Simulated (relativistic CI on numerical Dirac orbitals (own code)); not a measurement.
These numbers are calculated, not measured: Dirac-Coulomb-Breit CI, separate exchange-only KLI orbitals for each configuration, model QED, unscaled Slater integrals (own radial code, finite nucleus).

The strongest absorption lines from the ground level of an ion, among the configurations computed and to levels below about 1630 eV (vacuum wavelength in nm, gf): 1.0844 (0.78), 1.6922 (0.0062), 1.6985 (0.0064), 2.1498 (0.87), 2.1847 (1.2), 2.2093 (0.33), 2.3614 (0.0092), 3.4703 (0.015).

(1) Which ion is it?
A. Fr LXVII
B. Fr LXIX
C. Fr LXV
D. Re LV

## Answers

(1) A. Fr LXVII has 21 electrons and the ground level 3s2.3p6.3d3 2D_3/2; the strongest line goes to 3s2.3p5.3d4 2F°_5/2. The pattern of lines fixes the number of electrons, and along that sequence the line energies rise steadily with the charge (about as its square where n changes within one kind of shell, about linearly where n is kept but much faster in heavy ions where fine structure, which grows about as Z⁴, sets the gap, and irregularly where shells cross), which fixes Z. Configurations outside the model, such as inner-shell arrays, can give stronger lines. At this charge energies of transitions that change n are usually good to better than 1 %, and those within a shell (Δn = 0) to a few per cent.

LS names give the leading component of a level, which can be under half, so a name can repeat, a term be missing and a line seem to break the LS rules.

The calculation behind this took 1.1 s of wall time on one thread of Arm Neoverse V2. The host was shared, so the time is rough.
